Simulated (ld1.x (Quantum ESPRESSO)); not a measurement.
## Ru (Z = 44): TM pseudisation with PW91, scalar-relativistic reference atom.

- Element: ruthenium
- Generator: ld1.x (Quantum ESPRESSO) 7.5
- Type: norm-conserving Troullier–Martins (Kleinman–Bylander form)
- Functional: PW91
- Relativity: scalar-relativistic
- Frozen core: [Kr]
- Valence charge: 8
- Reference configuration: 4d7 5s0 5p1
- Partial waves: 5s (bound, empty): rc 2.35 bohr; 5p (bound): rc 2.55 bohr; 4d (bound): rc 1.70 bohr
- Local potential: the d channel
- Core correction: none

All-electron outer shells of the reference configuration (PW91, scalar-relativistic, ld1.x):

```
shell  level (eV)  outermost node (bohr)  outermost maximum (bohr)
   4s      -78.05                   0.48                      0.92
   4p      -48.10                   0.49                      0.98
   4d       -6.81                   0.48                      1.21
   5s       -5.37                   1.23                      2.66
   5p       -1.73                   1.40                      3.73
```

**Question.** Estimate the cutoffs (Ry, on a coarse ladder) from which the occupation-weighted sum of valence levels, in a spherical-Bessel basis at the reference potential, stays within 10 and 1 mRy of its value at 400 Ry.

**Answer.** 50 Ry and 60 Ry.

**Question.** Does the potential have ghost states?

**Answer.** Ghost states, extra bound levels that the all-electron valence spectrum of the same l lacks: s at -96.7 eV, p at -25.3 eV. A true bound ghost makes a file unfit for plane-wave use.

**Question.** Which valence shell sets the plane-wave cutoff?

**Answer.** 4d: its level needs 50 Ry to come within 1 mRy, against 15 Ry for 5p.

**Question.** Tests: 4d7 5s1 5p0; 4d7 5s0 5p0; 4d6 5s0 5p0; 4d8 5s0 5p0; 4d7 5s0.5 5p0; 4d6 5s1 5p0; 4d7.5 5s0.5 5p0. Which has the largest error in its energy relative to the reference configuration, and how large is it?

**Answer.** 4d6 5s1 5p0, with -37 meV (all-electron minus pseudo) on +6.68 eV.

Time and hardware: the run behind this needed 2.2 s (wall time) on one thread (processor not recorded).
